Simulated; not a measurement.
Correlation energies from several functionals, in hartree. Species: Si2+ [Ne] 3s2; In2+ [Kr] 4d10 5s1; Am [Rn] 5f7 7s2. Method: non-relativistic Kohn-Sham, LDA (Slater exchange, Perdew-Wang correlation), spin-polarised, spherical densities, point nucleus; computed with a radial shooting solver on a logarithmic mesh with Libxc functionals. Every spin shell is full or empty, so the densities are truly spherical. Functionals are evaluated on that one density, not self-consistently.

functional      Si2+     In2+       Am
PW92        -0.96731  -4.5658  -10.017
Wigner      -0.62340  -2.5113  -5.0438
PBE         -0.43236  -2.5393  -5.9711
PBEsol      -0.51313  -2.8725  -6.6656
P86         -0.49407  -2.8727  -6.7017
PW91        -0.47919  -2.7453  -6.3951
SCAN        -0.43794  -2.5315  -6.0435
Tao-Mo      -0.39274  -2.4534  -5.8548

Run times: 3 timed runs behind this took 0.13 to 0.38 s of wall time each, on one thread (processor not recorded).
